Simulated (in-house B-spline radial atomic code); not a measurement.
Ra. Computed with a B-spline radial atomic code. Model: non-relativistic spherical atom: semilocal Troullier-Martins pseudo-atom, one channel per l, against all electrons, high spin, G0W0 and RPA with empty states to l = 8, local potential for every l without a channel, a model core (radius 0 = none) keeps its share of the functional.

The core holds an angular momentum without a channel of its own, so the local potential lets valence electrons into it.

Without relativity these are model numbers for so heavy an element.

What the tables leave out is listed at the end.

The pseudopotential gives back the lowest level of each angular momentum of its own functional in the configuration it was made in; a second state of the same l is only approximately right. Exact exchange, RPA and GW see the smooth pseudo-orbitals and miss the exchange with the core, for which the functional's share stands in. The column with an uncorrelated core keeps all orbitals and exact exchange, and so separates missing core correlation from pseudisation. Only the three outermost levels and the lowest empty one were computed. RPA here is direct RPA, with no exchange kernel, and its energies carry an (l + 1/2)⁻⁴ tail. A hybrid on a potential with a model core restores only its own semilocal share of the core's exchange.

Command:
```bash
python run_psgw.py task.json out
```
Settings (lengths in bohr, energies in hartree):
```
Z                      88
electrons              88
configuration          [Rn] 7s2
generated_in           [Rn] 7s2
functional             pbe,pbe
core_shells            13
radius_factor          0.9
core_correction        True
ion_configuration      [Rn] 7s1
```

Run time, properties included: 63 s on 1 thread of Arm Neoverse V2, on a shared host.

Given: made with PBE; model core radius 1.413 bohr; local radius 1.676 bohr; mean-field start PBE0.

Valence shells of the generating configuration: 6s, 6p, 7s.

Channel: s 1.548, p 1.718, d 2.403 (radii in bohr).

Computed: largest level miss in the spin-unpolarised generating configuration 0.076 eV; valence RPA correlation energy all-electron orbitals -0.39533 hartree; all-electron RPA polarisability, core included 201.33 bohr³; pseudo-atom RPA polarisability 198.42 bohr³; ionisation by mean-field all-electron 4.7245 eV; ionisation by RPA all-electron 5.0538 eV; ionisation by RPA pseudo minus all 0.06 eV.

| level | occupied | mean-field all-electron (eV) | mean-field pseudo minus all (eV) | G0W0 all-electron (eV) | G0W0 uncorrelated core minus all (eV) | G0W0 pseudo minus all (eV) | exchange self-energy all-electron (eV) | exchange self-energy pseudo (eV) |
| --- | --- | --- | --- | --- | --- | --- | --- | --- |
| 7s | 1 | -3.4204 | -0.055 | -4.9747 | 0.063 | -0.054 | -5.7707 | -5.2729 |
| 6d (empty) | 0 | -1.8296 | -0.176 | -0.83453 | 0.068 | -0.212 | -4.2234 | -3.2195 |

What is the ionisation by mean-field pseudo minus all?

0.062 eV.

What is the valence RPA correlation energy pseudo?

-0.43868 hartree.

Among the listed levels the largest G0W0 shift of the pseudo-atom is -0.21 eV, for 6d (empty) on the PBE0 start, while leaving the core uncorrelated moves that level by +0.07 eV. So pseudisation and the lost core exchange, not the missing core correlation, make the error. Not in the tables (levels of low weight, unsolved or above zero; the highest and the empty levels are kept at any weight): the PBE start was refused, since an empty level lay at or below an occupied one; on PBE0 the G0W0 levels 6p (pseudo minus all +0.11 eV, weights 0.46 and 0.40), 6s (pseudo minus all +0.58 eV, weights 0.53 and 0.29); no Hartree-Fock pseudo-atom is run with a model core.
